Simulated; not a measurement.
One change: `CC#C[O][GeH3]` becomes `C=NC#CC`.

PBE0-D4/def2-TZVP geometries, multiplicity 1.

Scalar relativity is left out up to krypton.

| property | `CC#C[O][GeH3]` |
| --- | --- |
| HOMO energy (PBE/def2-TZVPP) / eV | -5.22 |
| LUMO energy (B3LYP/def2-TZVPP) / eV | -0.57 |
| LUMO energy (PBE0/def2-TZVPP) / eV | -0.31 |
| size of the dipole moment (ωB97M-V/def2-TZVPP) / D | 2.13 |
| size of the dipole moment (PBE/def2-TZVPP) / D | 1.99 |
| LUMO energy (ωB97M-V/def2-TZVPP) / eV | 1.53 |

(1) Give the same properties after the change, and the shifts. (An estimate is asked.)

Answers

(1) Computed: 
```csv
property,`C=NC#CC`,shift
HOMO energy (PBE/def2-TZVPP) / eV,-5.45,-0.23
LUMO energy (B3LYP/def2-TZVPP) / eV,-1.60,-1.03
LUMO energy (PBE0/def2-TZVPP) / eV,-1.37,-1.06
size of the dipole moment (ωB97M-V/def2-TZVPP) / D,1.64,-0.49
size of the dipole moment (PBE/def2-TZVPP) / D,1.54,-0.45
LUMO energy (ωB97M-V/def2-TZVPP) / eV,0.76,-0.77
```

With PBE0 the HOMO falls by 0.23 eV and the LUMO falls by 1.06 eV, so the gap narrows by about 0.83 eV. PBE moves the HOMO by -0.23 eV and ωB97M-V by -0.22 eV. Dipoles are sizes alone; their direction can turn.

B3LYP here is the variant with VWN-RPA as its local correlation; programs differ in this.

Positive LUMOs are unbound, so they and the gaps depend on the basis.

Wall-clock times of runs on species here (10 to 11 atoms): PBE0-D4/def2-TZVPP single point (2 runs), 3.3 to 7.5 s each on 2 to 4 threads; PBE0-D4/def2-TZVP vibrational analysis, 6.1 min on 2 threads. They ran on Arm Neoverse V1 or Intel Xeon at 2.5 GHz. The hosts were shared with other jobs. The program was a development build.
